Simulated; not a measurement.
The numbers below are computed, except where a source is named.
Bk35+, 62 electrons, occupied as [Kr] 4d10 4f14 5s2.

Code: a radial shooting solver on a logarithmic mesh with Libxc functionals. Model: Dirac Kohn-Sham, relativistic LDA (MacDonald-Vosko exchange, VWN5 correlation), spin-unpolarised, spherical densities, finite nucleus; Fermi nuclear charge, rms radius 5.82 fm (estimated from 0.836 A^(1/3) + 0.57 fm).

Energy parts (hartree):
| part | energy |
|---|---|
| total | -31515.1487 |
| kinetic | 39649.7036 |
| electron-nucleus | -79749.3987 |
| Hartree | 8969.6723 |
| exchange-correlation | -385.1259 |

Orbitals (lengths in bohr, moments of r in powers of bohr; r(90%) holds 90 % of the orbital's charge):
orbital  occ.  eigenvalue (hartree)  r(90%)  small-component weight
1s1/2       2             -4842.641  0.0236                1.43e-01
2s1/2       2             -957.2393  0.0831                3.41e-02
2p1/2       2             -927.7004  0.0715                3.43e-02
2p3/2       4             -746.9828  0.0859                2.84e-02
3s1/2       2             -275.5200   0.201                1.19e-02
3p1/2       2             -261.7987   0.193                1.18e-02
3p3/2       4             -219.3507   0.220                1.01e-02
3d3/2       4             -197.6518   0.196                1.00e-02
3d5/2       6             -189.2250   0.203                9.58e-03
4s1/2       2             -100.5049   0.418                4.49e-03
4p1/2       2             -94.14139   0.418                4.40e-03
4p3/2       4             -82.46123   0.467                3.74e-03
4d3/2       4             -72.33391   0.467                3.54e-03
4d5/2       6             -70.17099   0.481                3.39e-03
4f5/2       6             -56.82052   0.467                3.08e-03
4f7/2       8             -56.20880   0.474                3.02e-03
5s1/2       2             -49.26220   0.771                1.87e-03
5p1/2       0             -46.44813   0.787                1.80e-03
5p3/2       0             -42.54493   0.855                1.62e-03
6s1/2       0             -29.54642    1.24                1.03e-03

The highest occupied level is 5s1/2 at -1340.5 eV. For comparison, the ionisation energy in NIST's Atomic Spectra Database is 1360 eV (theoretical). In exact Kohn-Sham theory the highest level is minus the ionisation energy, but local and semilocal functionals leave it too shallow, through self-interaction and a potential that decays too fast; potentials with the right tail come closer. The density falls to 0.001 e/bohr^3 at r = 1.20 bohr.

Time and hardware: the run behind this took 0.12 s of wall time on one thread (processor not recorded).
